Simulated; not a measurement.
The numbers below are computed, except where a source is named.
All-electron atom: the lutetium ion Lu2+ in [Kr] 4d10 4f14 5s2 5p5.75 6s1.25 (fractional occupations, a model configuration).

Level of theory: scalar-relativistic Kohn-Sham, SOGGA, spin-polarised, spherical densities, finite nucleus; open shells are filled with parallel spins first (spin-orbit coupling, left out, can overturn this in heavy ions); Fermi nuclear charge, rms radius 5.37 fm (a radial shooting solver on a logarithmic mesh with Libxc functionals).

Energy parts (eV):
| part | energy |
|---|---|
| total | -396074.48 |
| kinetic | 432634.17 |
| electron-nucleus | -974794.87 |
| Hartree | 154102.24 |
| exchange-correlation | -8016.01 |

Orbitals (lengths in bohr, moments of r in powers of bohr; <r^-3> diverges for s and p1/2):
orbital,occ.,eigenvalue (eV),<r^-3>,<r^2>
1s up,1,-63219.99,-,0.0005125
1s down,1,-63219.96,-,0.0005125
2s up,1,-10778.01,-,0.007924
2s down,1,-10777.99,-,0.007924
2p up,3,-9487.293,16850,0.006496
2p down,3,-9487.269,16850,0.006496
3s up,1,-2456.672,-,0.05172
3s down,1,-2456.659,-,0.05172
3p up,3,-2069.179,3696,0.05228
3p down,3,-2069.164,3696,0.05228
3d up,5,-1603.177,483.4,0.04345
3d down,5,-1603.161,483.4,0.04345
4s up,1,-503.7502,-,0.2582
4s down,1,-503.7252,-,0.2582
4p up,3,-376.5712,843.2,0.2938
4p down,3,-376.5422,843.2,0.2938
4d up,5,-210.5352,93.07,0.3486
4d down,5,-210.4934,93.10,0.3484
5s up,1,-79.8947,-,1.528
5s down,1,-79.6089,-,1.525
5p up,3,-50.1790,109.4,2.141
5p down,2.75,-49.8191,110.0,2.127
4f up,7,-28.4006,13.93,0.6779
4f down,7,-28.2920,13.97,0.6711
6s up,1,-18.3551,-,10.13
6s down,0.25,-17.4631,-,10.22

The highest occupied level is 6s down at -17.463 eV. Summed over all electrons, <r^2> = 44.12 bohr^2, which gives a Langevin (diamagnetic) susceptibility term of -34.9 x 10^-6 cm^3/mol. Spin moment in Bohr magnetons: 1.

Run time: the run behind this took 0.26 s on one thread (processor not recorded).
